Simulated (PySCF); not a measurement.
Precursor series Ti CH3-SH. All species are isolated molecules in the gas phase. One relaxed conformer stands for each flexible species; it need not be the lowest.

Quantity: redistribution energy (mixed species minus the weighted end members), in kJ/mol.

Level 1: B3LYP-D3(BJ)/def2-TZVP // BP86-D3(BJ)/def2-SVP (PySCF)
Level 2: PBE-D3(BJ)/def2-TZVP // BP86-D3(BJ)/def2-SVP (PySCF)
Level 3: PBE/6-31G* (LANL2DZ on Ti) // BP86-D3(BJ)/def2-SVP (PySCF)
Level 4: frozen-core MP2/6-31G* (LANL2DZ on Ti) // BP86-D3(BJ)/def2-SVP (PySCF)

```tsv
species	level 2	level 3	level 4
1 of 4 CH3 replaced by SH: [Ti(CH3)3(SH)]	-0.67	-2.00	0.01
2 of 4 CH3 replaced by SH: [Ti(CH3)2(SH)2]	-1.29	-3.04	4.69
3 of 4 CH3 replaced by SH: [Ti(CH3)(SH)3]	-3.89	-3.69	1.58
```

What does level 1 give for each?


- 1 of 4 CH3 replaced by SH: [Ti(CH3)3(SH)]: -2.34
- 2 of 4 CH3 replaced by SH: [Ti(CH3)2(SH)2]: -3.43
- 3 of 4 CH3 replaced by SH: [Ti(CH3)(SH)3]: -5.57
